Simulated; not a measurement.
Po2+, 82 electrons, occupied as [Hg] 6p2.

All-electron calculation, Dirac Kohn-Sham, BLYP, spin-unpolarised, spherical densities, finite nucleus; open shells are shared between the two j in proportion to 2j + 1; Fermi nuclear charge, rms radius 5.5628 fm. Program: a radial shooting solver on a logarithmic mesh with Libxc functionals.

Energy parts (hartree):
part                       energy
total                 -22240.5267
kinetic                26097.6080
electron-nucleus      -56400.4640
Hartree                 8469.9099
exchange-correlation    -407.5807

Orbitals (lengths in bohr, moments of r in powers of bohr):
orbital      occ.  eigenvalue (hartree)   <1/r>       <r^4>
1s1/2           2             -3419.952   105.1   3.139e-07
2s1/2           2             -617.2787   26.12  0.00004449
2p1/2           2             -593.7113   26.08  0.00002605
2p3/2           4             -503.4265   20.52  0.00004324
3s1/2           2             -150.2923   9.568    0.001600
3p1/2           2             -139.5540   9.483    0.001378
3p3/2           4             -119.2708   8.026    0.001999
3d3/2           4             -101.6064   7.927    0.001300
3d5/2           6             -97.32240   7.608    0.001452
4s1/2           2             -35.44979   4.074     0.03447
4p1/2           2             -30.74563   3.966     0.03605
4p3/2           4             -25.71233   3.462     0.05127
4d3/2           4             -18.04339   3.269     0.05790
4d5/2           6             -17.10416   3.157     0.06418
4f5/2           6              -7.12896   2.836     0.08916
4f7/2           8              -6.90922   2.794     0.09421
5s1/2           2              -6.95749   1.720      0.7711
5p1/2           2              -5.29794   1.601       1.012
5p3/2           4              -4.29771   1.416       1.499
5d3/2           4              -1.95375   1.147       3.731
5d5/2           6              -1.82622   1.105       4.284
6s1/2           2              -1.24090  0.6551       28.19
6p1/2    0.666667              -0.86176  0.5548       54.36
6p3/2     1.33333              -0.74407  0.4927       82.37
7s1/2           0              -0.39378  0.2806       735.7

The highest occupied level is 6p3/2 at -20.247 eV. For comparison, the ionisation energy in NIST's Atomic Spectra Database is 27 eV (semi-empirical). In exact Kohn-Sham theory the highest level is minus the ionisation energy, but local and semilocal functionals leave it too shallow, through self-interaction and a potential that decays too fast; potentials with the right tail come closer.

Beside tabulated values, note that spin-unpolarised runs miss the spin-polarisation part of the exchange energy of open shells.

The run behind this took 0.1 s of wall time on one thread (processor not recorded).
